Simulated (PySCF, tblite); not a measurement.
A complex of C(=O)=Se and water

A gas-phase complex of C(=O)=Se and water; neutral, singlet. The structure comes from a short search (6 tight-binding starts) and was relaxed by PBE0-D3(BJ)/def2-SVPD; another way of binding may lie lower. Frequencies by PBE0-D3(BJ)/def2-SVPD show no clear imaginary mode.

| part | name | SMILES | atoms | charge | multiplicity |
| --- | --- | --- | --- | --- | --- |
| 1 | C(=O)=Se | O=C=[Se] | 1–3 | 0 | 1 |
| 2 | water | O | 4–6 | 0 | 1 |

```xyz
6

O    -0.365    0.705    1.706
C    -0.148    0.216    0.681
Se    0.170   -0.508   -0.839
O     0.570   -1.790   -3.539
H     1.350   -1.997   -4.060
H    -0.174   -2.152   -4.028
```
(Å; atoms numbered from 1)

Contacts between parts, classed by geometry: C2–Se3···O4 3.015 Å (chalcogen bond, 177°).

Interaction energies are complex less parts, with the parts frozen as they stand in it; counterpoise-corrected, in kcal/mol (PySCF).

(1) How strongly do the parts interact, level by level?

(2) What holds them together? Decompose the wB97M-D3(BJ)/def2-TZVPD energy: frozen parts, their antisymmetrised product, then relaxation.

The parts were also relaxed and run alone, at the levels used for the complex: shieldings by PBE0/pcSseg-2; core levels by delta-SCF with SCAN, pcX-2 on the ionised atom and pcseg-1 elsewhere, spin-free X2C.

(3) What does binding change?

Results:

(1) 
| level | interaction | superposition error removed |
| --- | --- | --- |
| wB97M-D3(BJ)/def2-TZVPD | -2.24 | -0.07 |
| PBE0-D3(BJ)/def2-TZVPD | -2.47 | -0.09 |
| RI-MP2/aug-cc-pVTZ | -2.35 | -0.65 |

(2) electrostatic -3.8, Pauli repulsion +3.4, orbital relaxation -1.3, dispersion correction -0.6 kcal/mol, which sum to the value before the counterpoise correction; the Pauli term holds the exchange-correlation of the frozen density too. Of the attraction, 67 % is electrostatic, 22 % is orbital relaxation, 11 % is dispersion correction.

(3) 
```csv
property,alone,in the complex,change
C2–Se3 bond (Å),1.709,1.714,+0.005
shielding of Se3 (ppm),2296.3,2291.9,-4.4
shielding of O4 (ppm),328.9,320.3,-8.5
shielding of C2 (ppm),4.6,3.7,-0.9
O1 1s core level (eV),540.30,539.74,-0.56
C2 1s core level (eV),295.05,294.39,-0.66
O4 1s core level (eV),539.76,540.00,+0.24
```

The core-hole state of C2 is spin-contaminated (⟨S²⟩ 0.85 against 0.75 for a pure doublet), so that value and differences from it are less sure.

Shieldings and excitations lack spin-orbit coupling, which matters at and next to atoms heavier than Zn.

The 6 runs behind this took 5.7 min in all, one thread each of Arm Neoverse V2 on a shared host, launched as `OMP_NUM_THREADS=1 python cluster_run.py task.json out`.
